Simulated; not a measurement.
The numbers below are computed, except where a source is named.
Species: Fr. Configuration: [Rn] 7s0.5 7p0.5 (fractional occupations, a model configuration). Code: a radial shooting solver on a logarithmic mesh with Libxc functionals. Model: scalar-relativistic Kohn-Sham, PBEsol, spin-polarised, spherical densities, finite nucleus; open shells are filled with parallel spins first (spin-orbit coupling, left out, can overturn this in heavy ions); Fermi nuclear charge, rms radius 5.6951 fm.

Normalised radial functions P(r) = r R(r), r in bohr:

| r | 5d down | 6s down | 7s up |
|---|---|---|---|
| 0.001903 | 0.0001 | 0.0738 | 0.0208 |
| 0.002663 | 0.0002 | 0.0878 | 0.0247 |
| 0.003757 | 0.0006 | 0.1006 | 0.0284 |
| 0.005257 | 0.0014 | 0.1080 | 0.0305 |
| 0.007415 | 0.0035 | 0.1040 | 0.0293 |
| 0.01038 | 0.0084 | 0.0811 | 0.0229 |
| 0.01464 | 0.0198 | 0.0305 | 0.0086 |
| 0.02048 | 0.0439 | -0.0447 | -0.0126 |
| 0.02889 | 0.0933 | -0.1274 | -0.0359 |
| 0.04043 | 0.1777 | -0.1644 | -0.0463 |
| 0.05703 | 0.2998 | -0.0935 | -0.0263 |
| 0.0798 | 0.4063 | 0.0852 | 0.0241 |
| 0.1126 | 0.3783 | 0.2300 | 0.0648 |
| 0.1575 | 0.0890 | 0.1107 | 0.0309 |
| 0.2222 | -0.3894 | -0.2266 | -0.0642 |
| 0.3109 | -0.6032 | -0.2848 | -0.0794 |
| 0.4386 | -0.1598 | 0.1706 | 0.0503 |
| 0.6137 | 0.6570 | 0.4854 | 0.1341 |
| 0.8657 | 1.1276 | 0.0382 | -0.0040 |
| 1.211 | 0.9187 | -0.6842 | -0.1959 |
| 1.709 | 0.4338 | -0.8837 | -0.1597 |
| 2.391 | 0.1222 | -0.5484 | 0.1135 |
| 3.373 | 0.0172 | -0.1788 | 0.3919 |
| 4.72 | 0.0011 | -0.0301 | 0.4738 |
| 6.658 | 0.0000 | -0.0020 | 0.3709 |
| 9.316 | 0.0000 | 0.0000 | 0.1749 |
| 13.14 | 0.0000 | 0.0000 | 0.0427 |
| 18.39 | 0.0000 | 0.0000 | 0.0050 |
| 25.94 | 0.0000 | 0.0000 | 0.0002 |

5d down: eigenvalue -58.335 eV, 2 radial nodes at r = 0.169, 0.470 bohr, <r> = 1.03 bohr, 90 % of the charge inside 1.52 bohr. 6s down: eigenvalue -29.194 eV, 5 radial nodes at r = 0.0170, 0.0690, 0.177, 0.395, 0.881 bohr, <r> = 1.76 bohr, 90 % of the charge inside 2.53 bohr. 7s up: eigenvalue -2.718 eV, 6 radial nodes at r = 0.0170, 0.0690, 0.177, 0.393, 0.860, 2.12 bohr, <r> = 5.45 bohr, 90 % of the charge inside 8.09 bohr.

The calculation behind this took 0.31 s of wall time on one thread (processor not recorded).
